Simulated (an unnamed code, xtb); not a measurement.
PBE against PBE0 for C4H9Si (SMILES C=C[Si](C)C), multiplicity 2. Each level is taken at its own relaxed geometries (xtb for GFN2-xTB; the unnamed code for the rest; where no basis is named, def2-TZVP; DFT functionals carry a dispersion term only where D3 is named).

The structure compared is the lowest at PBE0 among those that both levels reach and that pass the checks made (modes over 15 cm⁻¹, clear bonding, no singlet with degenerate open orbitals and, where defined, T1 under 0.022 for singlets or 0.03 for open shells and <S²> within 0.1 of the pure value). Its geometry at PBE:

```xyz
14

C      2.3075    -0.6545    -0.1004
C      1.4688     0.4037    -0.1108
Si    -0.3355     0.3577    -0.5187
C     -1.3263     1.6290     0.4666
C     -1.0733    -1.3776    -0.4250
H      1.9564    -1.6738    -0.2841
H      3.3783    -0.5467     0.0932
H      1.9059     1.3942     0.0728
H     -2.3544     1.7115     0.0869
H     -1.3780     1.3475     1.5313
H     -0.8607     2.6227     0.4008
H     -1.0268    -1.7677     0.6052
H     -0.5351    -2.0778    -1.0791
H     -2.1268    -1.3681    -0.7386
```
Charge 0, spin multiplicity 2.

```tsv
quantity	GFN2-xTB	PBE	PBE0
lost C–C, C–H, Si–C, Si–C; formed C–Si, C–C, C–C, Si–H (bonds: 2 C–C, 8 C–H, 2 C–Si, 1 H–Si) (Cs) above C=C[Si](C)C (C1) (kcal/mol)	8.6	24.0	(withheld)
mean C–C bond (Å)	1.339	1.350	(withheld)
mean C–H bond (Å)	1.084	1.099	(withheld)
mean C–Si bond (Å)	1.885	1.876	(withheld)
highest mode (cm⁻¹)	3110	3126	(withheld)
harmonic zero-point energy (kcal/mol)	71.73	70.26	(withheld)
```

Task: Estimate the withheld PBE0 values from the levels shown.

Result: 
- lost C–C, C–H, Si–C, Si–C; formed C–Si, C–C, C–C, Si–H (bonds: 2 C–C, 8 C–H, 2 C–Si, 1 H–Si) (Cs) above C=C[Si](C)C (C1) (kcal/mol), PBE0: 25.2
- mean C–C bond (Å), PBE0: 1.338
- mean C–H bond (Å), PBE0: 1.091
- mean C–Si bond (Å), PBE0: 1.867
- highest mode (cm⁻¹), PBE0: 3213
- harmonic zero-point energy (kcal/mol), PBE0: 72.44

PBE − PBE0: lost C–C, C–H, Si–C, Si–C; formed C–Si, C–C, C–C, Si–H (bonds: 2 C–C, 8 C–H, 2 C–Si, 1 H–Si) (Cs) above C=C[Si](C)C (C1) (kcal/mol) -1.2; mean C–C bond (Å) +0.012; mean C–H bond (Å) +0.007; mean C–Si bond (Å) +0.009; highest mode (cm⁻¹) -87; harmonic zero-point energy (kcal/mol) -2.18.

Energy differences are electronic, without zero-point terms. The ab initio and DFT runs are unrestricted. Only some starts were tried; other isomers or loose complexes may lie lower. Modes are matched by rank, not by symmetry. 

PBE0 is itself an approximate functional, so these are differences between two approximations. Differences are taken before rounding.
Like structures have the same bonds, angles within 12° and torsions within 30°; open shells and d-metal species must also agree within 0.045 Å and 12 % in the top mode, and such a diatomic may not be both longer by over 0.015 Å and stiffer by over 3 % at one level, to screen out the grossest mismatches of electronic state.
GFN2-xTB: This xTB method has no spin polarisation; the multiplicity only sets the occupations.
Bonds are judged by distance (1.2 times the sum of covalent radii, 1.32 for bridging hydrogen, 1.5 where pieces are held stiffly; atoms across a flat four-ring of two O, N, S or halogen bridges, and doubly bridged s-block atoms, are not joined).
